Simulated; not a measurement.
Results of a calculation; reference values are marked as such.
All-electron atom: the lawrencium ion Lr2+ in [Xe] 4f14 5d10 5f14 6p6 7s1 7p2 (not the ground configuration).

Code: a radial shooting solver on a logarithmic mesh with Libxc functionals. Model: Dirac Kohn-Sham, PBE, spin-unpolarised, spherical densities, point nucleus; open shells fill j = l - 1/2 first.

Energy parts (eV):
| part | energy |
|---|---|
| total | -1028018.72 |
| kinetic | 1367138.01 |
| electron-nucleus | -2752292.87 |
| Hartree | 373303.29 |
| exchange-correlation | -16167.15 |

Orbitals (lengths in bohr, moments of r in powers of bohr; r(90%) holds 90 % of the orbital's charge):
orbital,occ.,eigenvalue (eV),r(90%),<r^4>,<1/r>,<r>,small-component weight
1s1/2,2,-153881.3,0.0214,1.034e-07,154.8,0.01138,1.68e-01
2s1/2,2,-30085.11,0.0750,0.00001317,40.21,0.04689,4.06e-02
2p1/2,2,-29085.87,0.0643,7.257e-06,39.97,0.03730,4.07e-02
2p3/2,4,-22239.31,0.0801,0.00001720,26.01,0.04918,3.25e-02
3s1/2,2,-7877.059,0.183,0.0004695,14.34,0.1231,1.41e-02
3p1/2,2,-7428.395,0.175,0.0003903,14.19,0.1149,1.41e-02
3p3/2,4,-5804.381,0.204,0.0007290,10.47,0.1361,1.16e-02
3d3/2,4,-5138.004,0.181,0.0004476,10.38,0.1165,1.15e-02
3d5/2,6,-4834.552,0.189,0.0005295,9.734,0.1225,1.10e-02
4s1/2,2,-2155.741,0.380,0.009048,6.131,0.2651,5.34e-03
4p1/2,2,-1948.182,0.380,0.008975,6.000,0.2619,5.23e-03
4p3/2,4,-1501.502,0.435,0.01552,4.732,0.3018,4.30e-03
4d3/2,4,-1185.988,0.435,0.01527,4.561,0.2947,4.08e-03
4d5/2,6,-1108.405,0.451,0.01758,4.334,0.3059,3.87e-03
4f5/2,6,-692.6347,0.440,0.01576,4.103,0.2873,3.52e-03
4f7/2,8,-670.7112,0.447,0.01683,4.017,0.2926,3.44e-03
5s1/2,2,-528.3812,0.754,0.1433,2.792,0.5351,1.90e-03
5p1/2,2,-441.6864,0.781,0.1639,2.672,0.5500,1.79e-03
5p3/2,4,-323.1521,0.899,0.2876,2.182,0.6330,1.42e-03
5d3/2,4,-199.3241,0.995,0.4265,1.965,0.6863,1.19e-03
5d5/2,6,-182.0076,1.04,0.5001,1.872,0.7138,1.12e-03
6p1/2,2,-73.4864,1.81,4.654,1.064,1.263,4.02e-04
6p3/2,4,-53.0021,2.15,9.340,0.8630,1.500,2.85e-04
5f5/2,6,-43.8136,1.46,2.056,1.403,0.9377,6.66e-04
5f7/2,8,-41.0171,1.50,2.322,1.364,0.9634,6.35e-04
7s1/2,1,-22.9064,3.87,97.55,0.4669,2.730,9.02e-05
7p1/2,2,-16.8205,4.51,179.7,0.3988,3.169,6.69e-05
7p3/2,0,-13.8497,5.20,317.1,0.3423,3.664,5.23e-05

The highest occupied level is 7p1/2 at -16.821 eV. Summed over all electrons, <r^2> = 71.67 bohr^2, which gives a Langevin (diamagnetic) susceptibility term of -56.8 x 10^-6 cm^3/mol. The density falls to 0.001 e/bohr^3 at r = 4.66 bohr.

The calculation behind this took 0.2 s of wall time on one thread (processor not recorded).
